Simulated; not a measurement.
Family: paddlewheels M2(formate)4. All species are isolated molecules in the gas phase. Each species was relaxed from one start; no search for lower structures was made at this level. Multiplicities of some members were assumed. In the def2 sets, heavy atoms carry core potentials.

The HOMO from two functionals at the same geometries (r2SCAN-D4/def2-SVP), both: PBE-D3(BJ)/def2-TZVP and B3LYP-D3(BJ)/def2-TZVP. B3LYP has the VWN-RPA correlation part, as in Gaussian.

```
species                            B3LYP-D3(BJ)/def2-TZVP (eV)
---------------------------------  ---------------------------
MoMo, multiplicity 1 (Mo2(HCO2)4)                        -5.41
WW, multiplicity 1 (W2(HCO2)4)                           -4.85
MoW, multiplicity 1 (MoW(HCO2)4)                         -5.10
RhRh, multiplicity 1 (Rh2(HCO2)4)                        -6.55
ZnZn, multiplicity 1 (Zn2(HCO2)4)                        -8.06
```

What does PBE-D3(BJ)/def2-TZVP give for each?


- MoMo, multiplicity 1 (Mo2(HCO2)4): -4.84
- WW, multiplicity 1 (W2(HCO2)4): -4.44
- MoW, multiplicity 1 (MoW(HCO2)4): -4.62
- RhRh, multiplicity 1 (Rh2(HCO2)4): -5.05
- ZnZn, multiplicity 1 (Zn2(HCO2)4): -6.71
Over these rows, drawn at random from the members with no instability flagged (it was tested for open shells, ions and some series alone), PBE minus B3LYP-D3(BJ): mean +0.86 eV, from +0.42 eV to +1.50 eV.
